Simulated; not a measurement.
The numbers below are computed, except where a source is named.
Q: Spin polarisation of the 4d7 shell in Rh2+. Start: [Kr] 4d(up 3.5, down 3.5); electrons of 4d are moved from spin down to spin up, other shells keep equal spins. Code: a radial shooting solver on a logarithmic mesh with Libxc functionals. Model: non-relativistic Kohn-Sham, PBEsol, spin-polarised, spherical densities, point nucleus. Estimate the energy gained and the exchange splitting at a moment of 3 Bohr magnetons.

A: At moment 3 the spin-polarisation energy is -1.615 eV and the 4d exchange splitting 2.163 eV, that is 0.721 eV per Bohr magneton; E = -I m^2/4 would give I = 0.718 eV.

Time and hardware: of two timed runs behind this, the shorter took 0.17 s of wall time and the longer 0.18 s, on one thread (processor not recorded).
